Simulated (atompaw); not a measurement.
# indium PAW (atompaw): all-electron and pseudo phase curves

indium, PAW, made with atompaw 4.2.0.5 (PBE, scalar-relativistic). Core [Kr], reference 4d10 5s2 5p1. Waves: 5s (bound): rc 2.40 bohr; 5s channel at 0.9 Ry: rc 2.40 bohr; 5p (bound): rc 3.00 bohr; 5p channel at 2.5 Ry: rc 3.00 bohr; 4d (bound): rc 1.70 bohr; 4d channel at -0.85 Ry: rc 1.70 bohr. Local part: bessel scheme, radius 2.70 bohr. Core correction: smooth core density matched at 1.85 bohr. Augmentation charge: sinc compensation charge, radius 2.95 bohr; PAW radius 3.00 bohr; waves and projectors: custom rrkj gramschmidtortho.

The phase is arctan(r·u′/u) with u = r·R(r), unwrapped; energies in Ry, scanned from -3 to 5 Ry. A pole is an energy at which the radial function vanishes at the test radius. The pseudo phase is shifted by a multiple of π to meet the all-electron one at the reference energy, and phase errors are pseudo minus all-electron; the curves can meet again beyond the range given. Levels narrower than the energy grid can be missing from the lists of poles.

```tsv
channel	radius (bohr)	reference energy (Ry)	poles, all-electron	poles, pseudo	unbroken range about the reference energy with phases within 0.05 rad	phase error 1 Ry above the reference energy (rad)
s	3.00	-0.60	0.23	0.23	the whole range	-0.000
p	3.00	-0.19	1.23	1.23	below 3.6	-0.001
d	3.00	-1.37	-1.32, 3.06	-1.32, 3.19	below 4.6	+0.000
```

Phases in the d channel:

```
E (Ry)  all-electron  pseudo
 -3.00         1.377   1.377
 -2.76         1.368   1.368
 -2.52         1.357   1.357
 -2.28         1.344   1.344
 -2.04         1.326   1.326
 -1.80         1.296   1.296
 -1.56         1.210   1.210
 -1.32        -1.594  -1.594
 -1.08        -1.785  -1.785
 -0.84        -1.834  -1.834
 -0.60        -1.874  -1.874
 -0.36        -1.919  -1.919
 -0.12        -1.976  -1.976
  0.12        -2.058  -2.057
  0.36        -2.186  -2.184
  0.60        -2.412  -2.407
  0.84        -2.845  -2.830
  1.08        -3.500  -3.475
  1.32        -4.012  -3.991
  1.56        -4.284  -4.268
  1.80        -4.434  -4.421
  2.04        -4.526  -4.515
  2.28        -4.590  -4.579
  2.52        -4.637  -4.625
  2.76        -4.674  -4.662
  3.00        -4.705  -4.692
  3.24        -4.733  -4.718
  3.48        -4.758  -4.741
  3.72        -4.784  -4.763
  3.96        -4.810  -4.785
  4.20        -4.838  -4.807
  4.44        -4.872  -4.830
  4.68        -4.912  -4.857
  4.92        -4.967  -4.887
```

Time and hardware: the atompaw run behind this took 2.9 s of wall time on one thread (processor not recorded).
